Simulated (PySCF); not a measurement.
C4H10AlO, doublet, geometry from GFN2-xTB (such geometries of metal compounds can be far from the true shape) (the spin is typed, not shown lowest).

PySCF was given this input:
```python
from pyscf import gto, scf, solvent

mol = gto.Mole()
mol.atom = '''
    Al    0.560200    0.489069    1.385334
    C    -0.347540    1.322390    3.017218
    H    -1.138922    0.690189    3.428729
    H    -0.790200    2.298838    2.803194
    H     0.399752    1.465375    3.802219
    O     0.028879    0.051349   -0.121518
    C    -0.416367   -0.345321   -1.390586
    C    -0.701630   -1.845112   -1.391861
    C     0.631883    0.016415   -2.440086
    H    -1.347075    0.199077   -1.606496
    H     0.212529   -2.390711   -1.167590
    H    -1.077192   -2.158593   -2.362682
    H    -1.441545   -2.080794   -0.630324
    H     0.825926    1.086322   -2.414665
    H     1.559672   -0.509393   -2.224843
    H     0.285341   -0.259229   -3.432850
'''
mol.basis = '6-31g'
mol.charge = 0
mol.spin = 1
mol.verbose = 3
mol.build()

mf = scf.UHF(mol)
mf = mf.PCM()
mf.with_solvent.method = 'IEF-PCM'
mf.with_solvent.eps = 1.8819
mf.with_solvent.vdw_scale = 1.4
mf.kernel()
```

**Question.** Estimate the nuclear repulsion energy that HF/6-31G, IEF-PCM(n-hexane) run with PySCF returns for this input.

**Answer.** 275.9113 Eh

**Question.** What <S^2> does HF/6-31G, IEF-PCM(n-hexane) give?

**Answer.** 0.758

**Question.** Give the Mulliken (on the basis functions themselves) charges in atom order at the level HF/6-31G, IEF-PCM(n-hexane).

**Answer.** Al1 1.06, C2 -0.89, H3 0.17, H4 0.17, H5 0.18, O6 -1.13, C7 0.28, C8 -0.45, C9 -0.44, H10 0.15, H11 0.16, H12 0.15, H13 0.16, H14 0.16, H15 0.16, H16 0.14

**Question.** Estimate the total energy that HF/6-31G, IEF-PCM(n-hexane) returns for this input.

**Answer.** -473.9799 Eh

**Question.** What number of basis functions does HF/6-31G, IEF-PCM(n-hexane) give?

**Answer.** 78

These values belong to the state on which the SCF converged, which isn't shown to be the lowest.
